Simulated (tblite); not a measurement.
H$_{2}$Cl$_{4}$Ga$_{2}$, singlet, at the geometry of the source list (GFN-xTB shapes and energies of metal compounds can be far from the true ones); GFN1-xTB (tblite 0.6.0).

tblite was given this input:
```
$ tblite run mol.xyz --method gfn1 --charge 0 --spin 0 --json tblite.json --no-restart

# file mol.xyz
8

Ga     1.33180000     0.00000000    -0.00000000
Ga    -1.33180000     0.00000000     0.00000000
H      0.00000000     1.28520000    -0.00000000
Cl     2.20760000    -0.00000000     1.86910000
Cl     2.20760000    -0.00000000    -1.86910000
H      0.00000000    -1.28520000    -0.00000000
Cl    -2.20760000    -0.00000000     1.86910000
Cl    -2.20760000    -0.00000000    -1.86910000
```

### Question
What does tblite print? Leave out banner, timings and long lists.

### Answer

```
xTB calculator
 | screened Coulomb repulsion
 | Coulomb electrostatics
 |  * isotropic Klopman-Ohno-Mataga-Nishimoto electrostatics
 |  * onsite third-order electrostatics
 | DFT-D3(BJ) dispersion correction

halogen bonding energy    0.0000000000000E+00 Eh
repulsion energy          5.4178414648054E-02 Eh
dispersion energy        -4.8028988711021E-03 Eh
number of electrons       3.6000000000000E+01 e
integral cutoff           4.0000000000000E+01 bohr

------------------------------------------------------------
  cycle        total energy    energy error   density error
------------------------------------------------------------
      1     -20.97689111071  -2.1026267E+01   3.8970210E-01
      2     -20.98846400108  -1.1572890E-02   2.2136099E-01
      3     -20.98815196053   3.1204056E-04   5.2585341E-02
      4     -20.96598278637   2.2169174E-02   1.9021042E-01
      5     -20.99154952931  -2.5566743E-02   9.9665166E-03
      6     -20.99166865151  -1.1912220E-04   3.5849112E-03
      7     -20.99166918113  -5.2962014E-07   3.4743927E-03
      8     -20.99168482601  -1.5644876E-05   7.1363468E-04
      9     -20.99168550742  -6.8141447E-07   1.0526454E-04
     10     -20.99168551610  -8.6806011E-09   7.1488389E-05
     11     -20.99168552284  -6.7375083E-09   3.1277282E-06
------------------------------------------------------------

electronic energy        -2.1041061038618E+01 Eh
total energy             -2.0991685522841E+01 Eh

Post processing:
 | Mayer-Wiberg bond orders

[Info] JSON dump of results written to 'tblite.json'
```
